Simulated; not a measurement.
## A barrier at the coupled-cluster level

Start structure (CH10AlNO, closed shell), relaxed at PBE0-D4/def2-TZVP:

| atom | x (Å) | y (Å) | z (Å) |
| --- | --- | --- | --- |
| Al1 | -0.4460 | -0.5294 | 0.5025 |
| C2 | 0.5480 | -2.2289 | 0.5379 |
| H3 | -1.4351 | -0.3110 | -0.7738 |
| H4 | -1.0227 | 0.0768 | 1.8725 |
| H5 | -1.8036 | 2.8326 | -1.0652 |
| O6 | -1.1017 | 2.2500 | -1.3637 |
| H7 | 1.6359 | 0.5641 | -0.6309 |
| N8 | 0.9511 | 0.8838 | 0.0459 |
| H9 | 1.0221 | -2.4587 | -0.4226 |
| H10 | 1.3315 | -2.2374 | 1.3035 |
| H11 | -0.1183 | -3.0676 | 0.7652 |
| H12 | -1.4531 | 1.3444 | -1.2691 |
| H13 | 0.4409 | 1.6735 | -0.3685 |
| H14 | 1.4512 | 1.2076 | 0.8662 |

The step: CH₈AlN ([CH3][AlH2][NH3]) + H₂O → AlNH₆O ([NH2][AlH2][OH2]) + CH₄; bonds formed: Al1–O6, C2–H7; bonds broken: Al1–C2, H7–N8. Computed with an electronic-structure code (basis: def2-TZVPP and def2-QZVPP); correlated methods freeze the cores. Extrapolation: Hartree–Fock as exp(−7.88 √X), correlation as X^−2.97. Energies below are by CCSD(T) at an estimated basis limit (MP2 extrapolated from triple and quadruple zeta, plus CCSD(T) − MP2 in triple zeta).

Problem. What are the electronic barrier and the energy of the step, from the start structure to the end structure? (An estimate is asked for; the value comes from the calculation.)

Solution. Computed: Barrier 1.587 eV; step energy -0.162 eV (downhill); reverse barrier, their difference, 1.749 eV. Barrier and step energy count from the start structure, the reverse barrier from the end structure.

The saddle point: One imaginary mode of 1387i cm⁻¹.
```
  pair  start (Å)  saddle (Å)  end (Å)
Al1–O6       3.41        2.25     2.06
 C2–H7       3.22        1.46     1.09
Al1–C2       1.97        2.22     3.74
 H7–N8       1.01        1.29     2.98
```

Zero-point energy (harmonic, PBE0-D4): ZPE is 3.078 eV at the start and 2.920 eV at the saddle, so the barrier goes from 1.587 to 1.429 eV.

T1 diagnostic: at most 0.010.

Labels in which every atom is bracketed show which atoms are joined, not bond orders.

For scale, one of the runs: CCSD(T)/def2-TZVPP, 275 basis functions, launched by `dft run in.yaml --threads 8 --pin off --events-out ev --progress --plain --max-ram 19148MiB`. Hardware: 8 CPU threads of an Intel Xeon 6975P-C, shared host. Wall time 26 s; peak host memory 8.4 GiB.
